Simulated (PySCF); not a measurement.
Compounds:
1. `COCCC(=O)O[SiH2]F`, C4H9FO3Si
2. `[SiH2]([SiH2]O[SiH2]C(C)=O)F`, C2H9FO2Si3
3. `CO[Si](O)(/C=C\F)OC`, C4H9FO3Si
4. SMILES C1[Si@](N)(O[SiH3])CCOC1=O, C4H11NO3Si2
5. `InChI=1S/C2H9FO2Si3/c3-2(8-4)1-7-5-6/h1,4H,7-8H2,6H3/b2-1-`
6. `InChI=1S/C7H13NOSi/c1-5(2)4-7(9)6(3)10-8/h1,3-4,8,10H2,2H3`
7. `InChI=1S/C4H9FO3Si/c1-3(5)9-8-4(6)7-2/h3H,9H2,1-2H3/t3-/m0/s1`

[PySCF 2.14: shielding tensors at PBE0/pcSseg-1 (GIAO); geometry: GFN2-xTB; no solvent; fast rotation and ring inversion assumed for equivalent nuclei; non-relativistic; a single conformation]

Referencing at the same level of theory: ¹H, ¹³C against TMS. Shifts are as computed. Against solution values, carbons near 30 ppm lie about +3 ppm off and those near 130 ppm about +5 ppm. Of 1309 compounds with measured shifts, 239 miss one by over three times the rms of a fit or turn the order of signals round; such compounds aren't used in these exercises. OH and NH positions are gas-phase values without hydrogen bonding to other molecules.

(1) Which show a ¹³C signal above 185 ppm?

(2) Which show a ¹H signal between 6.5 and 9 ppm from a carbon-bound hydrogen?

(3) Which give exactly 7 ¹³C signals?

Results:

(1) 2 (256.4: carbonyl carbon); 5 (192.6: fully substituted alkene carbon); 6 (216.8: ketone carbonyl carbon).

(2) 3 (7.07: hydrogen on an alkene CH).

(3) 6 (δ 216.8, 161.0, 150.0, 134.0, 120.1, 56.3, 26.9).

Cost: 7 timed runs behind this (PBE0/pcSseg-1 NMR shielding; inputs of 17 to 23 atoms) needed 44 s to 1.7 min of wall time each (median 69 s), on one thread of various Arm Neoverse processors. The hosts were shared with other jobs, which can slow a run.
